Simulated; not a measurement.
Values are calculated unless marked as measured or tabulated.
Neutral roentgenium inside a hard spherical wall (all orbitals vanish at R), configuration held at [Rn] 5f14 6d10 7s1 and not refilled when levels cross. Level of theory: scalar-relativistic Kohn-Sham, PBEsol, spin-polarised, spherical densities, finite nucleus; open shells are filled with parallel spins first (spin-orbit coupling, left out, can overturn this in heavy ions); Fermi nuclear charge, rms radius 6.05 fm (estimated from 0.836 A^(1/3) + 0.57 fm) (a radial shooting solver on a logarithmic mesh with Libxc functionals). Eigenvalues in eV for spin up, with the zero of energy where the potential of the charges vanishes at infinity; a dash marks a level that is unbound or too diffuse for the functional's potential to be trusted. A positive occupied level is held by the wall or, in an anion where self-interaction has pushed it up, behind a barrier. The pressure on the wall is -dE/dV.

R (bohr)	E (hartree)	kinetic (hartree)	e(5f)	e(6p)	e(7s)	e(6d)	e(7p, empty)	e(7d, empty)	pressure (GPa)
free	-45770.9999	60081.337	-63.089	-56.187	-8.659	-6.566	-	-	0
15	-45770.9999	60081.337	-63.089	-56.187	-8.659	-6.566	-0.882	-	< 0.0001
7	-45770.9963	60081.373	-62.902	-56.006	-8.512	-6.406	0.071	6.938	0.259
6	-45770.9836	60081.474	-62.487	-55.608	-8.168	-6.054	1.140	10.257	1.60
5	-45770.9242	60081.873	-61.185	-54.384	-7.016	-4.965	3.812	16.817	11.1
3.5	-45770.1075	60086.063	-52.507	-46.619	2.438	2.556	20.859	47.906	300
3	-45768.7749	60092.106	-44.185	-39.500	13.926	10.454	39.572	76.409	1100
2.5	-45764.8927	60108.871	-28.324	-25.946	41.270	27.335	80.881	132.84	4910
2	-45751.3307	60164.834	5.461	5.905	116.89	70.017	184.01	260.72	29400
1.5	-45689.1871	60401.850	93.430	113.18	370.21	212.07	495.50	616.24	271000

Time and hardware: 10 timed runs behind this needed 0.41 to 0.5 s of wall time each (median 0.45 s), on one thread (processor not recorded).
